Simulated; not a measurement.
Cost and result up the ladder for the cluster Si₆C₃ (9 atoms). Total charge 0; singlet. Geometry: B3LYP-D4/def2-SVP.

```csv
atom,x (Å),y (Å),z (Å)
Si1,0.315,-2.184,0.787
Si2,2.219,0.751,0.053
Si3,-1.174,0.273,-1.974
Si4,-2.034,-0.796,0.108
Si5,-0.162,2.095,-0.603
Si6,0.610,0.081,1.908
C7,0.010,-0.154,-0.597
C8,-0.998,0.716,0.291
C9,1.214,-0.781,0.027
```

The program on 4 threads of Arm Neoverse V1 on a shared host. Times are rough, and most runs start from the orbitals of an earlier one. No level here is sound enough to serve as a yardstick. Binding counts from free atoms at the same level (Si triplet, C triplet; other spins of the atoms weren't run), without zero-point energy or a counterpoise term.

Correlated methods freeze 33 core orbitals. The rows differ in basis, and correlated rows in double-zeta sets carry the largest basis error. The structure comes from a short search, and lower isomers may exist.

Run but left out: HF/STO-3G (restricted singlet, unstable in another Hartree–Fock run and untested here).

Correlated methods converge slowly with the basis, most of all in double-zeta sets.

```json
{"level": "PBE-D4/def2-SVP", "functions": "150", "wall time": "3.1 s", "binding energy per atom (eV)": "4.46", "remarks": "restricted SCF unstable in HF"}
{"level": "PBE0-D4/def2-SVP", "functions": "150", "wall time": "4.5 s", "binding energy per atom (eV)": "4.26", "remarks": "restricted SCF unstable in HF"}
{"level": "PBE-D4/def2-TZVP", "functions": "315", "wall time": "7 s", "binding energy per atom (eV)": "4.46", "remarks": "–"}
{"level": "revPBE-D4/def2-TZVP", "functions": "315", "wall time": "7.5 s", "binding energy per atom (eV)": "4.35", "remarks": "restricted SCF unstable in HF"}
{"level": "PBE-D4/def2-TZVPD", "functions": "369", "wall time": "12 s", "binding energy per atom (eV)": "4.46", "remarks": "restricted SCF unstable in HF"}
{"level": "CAM-B3LYP-D4/def2-TZVP", "functions": "315", "wall time": "18 s", "binding energy per atom (eV)": "3.97", "remarks": "restricted SCF unstable in HF"}
{"level": "r2SCAN-D4/def2-TZVP (with forces)", "functions": "315", "wall time": "19 s", "binding energy per atom (eV)": "4.22", "remarks": "restricted SCF unstable in HF"}
{"level": "MP2/def2-TZVP", "functions": "315", "wall time": "19 s", "binding energy per atom (eV)": "4.32", "remarks": "restricted SCF unstable"}
{"level": "RPA@PBE/def2-TZVP", "functions": "315", "wall time": "20 s", "binding energy per atom (eV)": "3.67", "remarks": "–"}
{"level": "PBE0-D4/def2-TZVP", "functions": "315", "wall time": "21 s", "binding energy per atom (eV)": "4.28", "remarks": "restricted SCF unstable in HF"}
{"level": "PBE0-D4/def2-TZVPD", "functions": "369", "wall time": "22 s", "binding energy per atom (eV)": "4.28", "remarks": "restricted SCF unstable in HF"}
{"level": "CCSD(T)/def2-SVP", "functions": "150", "wall time": "23 s", "binding energy per atom (eV)": "3.74", "remarks": "large T1 (0.022), restricted SCF unstable"}
{"level": "B97M-V/def2-TZVP", "functions": "315", "wall time": "31 s", "binding energy per atom (eV)": "4.27", "remarks": "restricted SCF unstable in HF"}
{"level": "CAM-B3LYP-D4/def2-TZVPD", "functions": "369", "wall time": "35 s", "binding energy per atom (eV)": "3.97", "remarks": "restricted SCF unstable in HF"}
```
